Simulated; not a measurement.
One change: `C=[C]([AlH2])SC` becomes `C=[C]([AlH2])[SnH3]`.

PBE0-D4/def2-TZVP geometries, multiplicity 1. Each molecule was computed in one conformer, which needn't be the lowest.

Elements past krypton have def2 core potentials.

```
                                      property  `C=[C]([AlH2])SC`
           HOMO–LUMO gap (PBE/def2-TZVPP) / eV               2.60
            HOMO energy (PBE0/def2-TZVPP) / eV              -6.15
         LUMO energy (ωB97M-V/def2-TZVPP) / eV              -0.07
             LUMO energy (PBE/def2-TZVPP) / eV              -2.52
size of the dipole moment (PBE/def2-TZVPP) / D               0.89
             HOMO energy (PBE/def2-TZVPP) / eV              -5.12
```

Problem. Give the same properties after the change, and the shifts. (An estimate is asked.)

Solution. The calculation gave: 
| property | `C=[C]([AlH2])[SnH3]` | shift |
| --- | --- | --- |
| HOMO–LUMO gap (PBE/def2-TZVPP) / eV | 3.58 | 0.98 |
| HOMO energy (PBE0/def2-TZVPP) / eV | -7.36 | -1.21 |
| LUMO energy (ωB97M-V/def2-TZVPP) / eV | -0.10 | -0.03 |
| LUMO energy (PBE/def2-TZVPP) / eV | -2.66 | -0.14 |
| size of the dipole moment (PBE/def2-TZVPP) / D | 0.83 | -0.06 |
| HOMO energy (PBE/def2-TZVPP) / eV | -6.25 | -1.13 |

With PBE0 the HOMO falls by 1.21 eV and the LUMO falls by 0.07 eV, so the gap widens by about 1.14 eV. PBE moves the HOMO by -1.13 eV and ωB97M-V by -1.23 eV. Dipoles are sizes alone; their direction can turn.

Wall-clock times of runs on species here (11 to 12 atoms): PBE0-D4/def2-TZVPP single point (2 runs), 2.2 to 3.9 s each; wB97M-V/def2-TZVPP single point (2 runs), 7.5 to 14 s each; PBE0-D4/def2-TZVP relaxation (2 runs), 19 to 60 s each; PBE0-D4/def2-TZVP vibrational analysis, 3.4 min. They ran on 4 threads of Arm Neoverse V1 or Intel Xeon Platinum 8488C (where recorded). Some hosts were shared, so the times are rough. The program was a development build.
